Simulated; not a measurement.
Reactions of `B[S][AlH][NH2]`.

Calculated with an electronic-structure code (gas phase, PBE0-D4/def2-TZVP geometries, no zero-point term in ΔE). CCSD(T)/CBS adds triple-zeta CCSD(T) − MP2 to the extrapolated MP2 energy (def2 sets, frozen cores). This one scheme is used for every species. For Se outer-core shells are correlated without core-valence functions, which leaves a few kJ/mol of doubt a bond. Scalar relativity is left out up to krypton. Each species was taken in one conformer, which may not be the lowest.

Problem. Order these by ΔE at CCSD(T)/CBS, lowest first. (Estimate.)
A. `B[S][AlH][NH2]` + `C=N` → `C=[N][AlH][NH2]` + `BS`
B. `B[S][AlH][NH2]` + H₂Se → `[NH2][AlH][SeH]` + `BS`
C. `B[S][AlH][NH2]` + `[AlH3]` → `[NH2][AlH][AlH2]` + `BS`
D. `B[S][AlH][NH2]` + `O[SiH2][SiH3]` → `[NH2][AlH][O][SiH2][SiH3]` + `BS`
E. `B[S][AlH][NH2]` + `C[SiH2]C=O` → `[NH2][AlH][CH]=O` + `BS[SiH2]C`

Solution. D (-62.8 kJ/mol), B (-21.9 kJ/mol), A (+36.5 kJ/mol), E (+48.9 kJ/mol), C (+98.7 kJ/mol).

Largest T1 diagnostic: 0.015, for `[NH2][AlH][CH]=O`.

Wall-clock times of runs on species here: PBE0-D4/def2-TZVP vibrational analysis (12 runs), 4.5 s to 2.4 min each. They ran on 2 threads of various AMD EPYC, Arm Neoverse and Intel Xeon processors (where recorded). Some shared hosts; development build.
